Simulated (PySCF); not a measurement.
Compound: C4H12NOPSi.
Z-matrix (Å and degrees, PBE0-D3(BJ)/def2-SVP geometry), rows numbered from 1:
```
C 
C   1  1.3350
P   2  1.8044  1  125.94
C   3  1.8149  2  107.43  1     0.00
C   3  1.8420  2  107.30  1   114.09
O   5  1.3874  3  106.61  2   161.55
N   3  1.5715  2  116.01  1  -131.19
Si  7  1.7051  3  136.15  2    59.04
H   1  1.0943  2  121.37  3   177.87
H   1  1.0942  2  122.29  3    -1.65
H   2  1.0969  1  120.36  3  -177.15
H   4  1.0994  3  112.53  2    50.95
H   4  1.0993  3  110.04  2   -72.31
H   4  1.1001  3  106.00  2   170.29
H   5  1.1026  3  110.98  2   -78.02
H   5  1.1103  3  107.33  2    39.40
H   6  0.9808  5  104.61  3   -35.43
H   8  1.5059  7  113.46  3    63.33
H   8  1.5047  7  113.28  3   -57.41
H   8  1.4955  7  109.65  3  -177.09
```

Level: CAM-B3LYP/def2-SVPD in PySCF, non-relativistic, on one gas-phase PBE0-D3(BJ)/def2-SVP geometry that isn't relaxed in the solvent. The solvent is an IEF-PCM continuum (Bondi radii, 1.10 Å for H, scaled by 1.2), and excitations are vertical TDDFT with non-equilibrium linear response and a frozen core. Only the electrostatic response of the medium enters.

Gas-phase singlets (H = HOMO, L = LUMO):

```
state  E (eV)  λ (nm)      f    leading configurations
   S1   5.067     245  0.018                   H→L 94%
   S2   5.550     223  0.014                 H-1→L 91%
   S3   6.467     192  0.005      H→L+1 72%, H→L+2 10%
   S4   6.665     186  0.158                 H-2→L 89%
   S5   6.949     178  0.007  H-1→L+1 66%, H-1→L+2 12%
```

What are the lowest 5 singlets in chloroform (ε = 4.711)?

| state | E (eV) | λ (nm) | f | leading configurations | change by rank (eV) |
| --- | --- | --- | --- | --- | --- |
| S1 | 5.352 | 232 | 0.031 | H→L 92% | +0.285 |
| S2 | 5.833 | 213 | 0.017 | H-1→L 90% | +0.283 |
| S3 | 6.546 | 189 | 0.005 | H→L+1 73%, H→L+5 10% | +0.079 |
| S4 | 6.786 | 183 | 0.372 | H-2→L 81% | +0.121 |
| S5 | 7.031 | 176 | 0.036 | H-1→L+1 65%, H-1→L+3 12% | +0.082 |

The ground-state energy changes by -0.264 eV from gas to chloroform. By how much does the total energy of gas-phase S1 change?

E(S1) = E(S0) + excitation energy, so it changes by -0.264 + 0.285 = +0.021 eV: it isn't lowered at all, while the ground state is. This is the vertical state, with the slow part of the continuum still set for S0.

How do the frontier levels move from gas to chloroform?

| orbital | gas (eV) | solvent (eV) | change (eV) |
| --- | --- | --- | --- |
| LUMO+2 | 1.67 | 1.77 | +0.10 |
| LUMO+1 | 0.89 | 1.17 | +0.28 |
| LUMO | -0.18 | 0.16 | +0.34 |
| HOMO | -8.17 | -8.17 | 0.00 |
| HOMO-1 | -8.61 | -8.62 | -0.01 |
| HOMO-2 | -9.45 | -9.41 | +0.04 |
| HOMO-3 | -10.22 | -9.99 | +0.23 |

The HOMO–LUMO gap goes from 7.99 to 8.33 eV. Rows go by rank; for HOMO-2 and LUMO+2 the atom shares or the degeneracy differ between the runs, so the row needn't follow one orbital.

Time and hardware: of two timed runs behind this (TDDFT CAM-B3LYP/def2-SVPD; inputs of 20 atoms), the shorter took 70 s of wall time and the longer 4.8 min, on one thread of Intel Xeon 6975P-C. The hosts were shared with other jobs, which can slow a run.
